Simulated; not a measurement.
Results of a calculation; reference values are marked as such.
Species: Bh III. Configuration: [Rn] 5f14 6d5 (not the ground configuration).

Code: a radial shooting solver on a logarithmic mesh with Libxc functionals. Model: non-relativistic Kohn-Sham, PBE, spin-polarised, spherical densities, point nucleus; open shells are filled with parallel spins first (spin-orbit coupling, left out, can overturn this in heavy ions); relativity is left out, which matters for an element this heavy.

Energy parts (eV):
total: -999710.35
kinetic: 999539.50
electron-nucleus: -2369762.12
Hartree: 385693.03
exchange-correlation: -15180.75

Orbitals (lengths in bohr, moments of r in powers of bohr; r(max) is where P^2 peaks):
orbital,occ.,eigenvalue (eV),<r^4>,r(max)
1s up,1,-137484.6,1.782e-07,0.009379
1s down,1,-137484.6,1.782e-07,0.009379
2s up,1,-24600.23,0.00002720,0.05054
2s down,1,-24600.06,0.00002720,0.05054
2p up,3,-23921.66,0.00001671,0.03904
2p down,3,-23921.53,0.00001671,0.03904
3s up,1,-6527.756,0.0008347,0.1353
3s down,1,-6527.700,0.0008346,0.1353
3p up,3,-6184.396,0.0007129,0.1264
3p down,3,-6184.345,0.0007129,0.1264
3d up,5,-5542.572,0.0004406,0.09787
3d down,5,-5542.478,0.0004406,0.09787
4s up,1,-1795.592,0.01445,0.2894
4s down,1,-1795.504,0.01445,0.2894
4p up,3,-1628.555,0.01440,0.2850
4p down,3,-1628.457,0.01439,0.2850
4d up,5,-1314.866,0.01383,0.2709
4d down,5,-1314.745,0.01383,0.2709
4f up,7,-873.7262,0.01158,0.2234
4f down,7,-873.6113,0.01158,0.2234
5s up,1,-425.6213,0.2170,0.5723
5s down,1,-425.4039,0.2170,0.5723
5p up,3,-354.4949,0.2484,0.5827
5p down,3,-354.2821,0.2481,0.5828
5d up,5,-226.2775,0.3458,0.6062
5d down,5,-226.0475,0.3442,0.6063
5f up,7,-66.8461,0.9364,0.6642
5f down,7,-66.3584,0.8976,0.6639
6s up,1,-75.4735,5.147,1.195
6s down,1,-73.1782,4.970,1.187
6p up,3,-54.1567,7.890,1.287
6p down,3,-51.4731,7.659,1.275
6d up,5,-22.6304,29.95,1.605
6d down,0,-19.4743,32.38,1.588

The highest occupied level is 6d up at -22.630 eV. Summed over all electrons, <r^2> = 60.55 bohr^2, which gives a Langevin (diamagnetic) susceptibility term of -48 x 10^-6 cm^3/mol. Spin moment in Bohr magnetons: 5. The electron density at the nucleus is 8.887e+05 e/bohr^3. The density falls to 0.001 e/bohr^3 at r = 3.82 bohr. Virial ratio -V/T = 2.00017. The spin density at the nucleus is -5.289 e/bohr^3 (1s -0.035, 2s -0.138, 3s -0.186, 4s 0.008, 5s 0.477, 6s -5.415).

Timing: the run behind this took 0.25 s of wall time on one thread (processor not recorded).
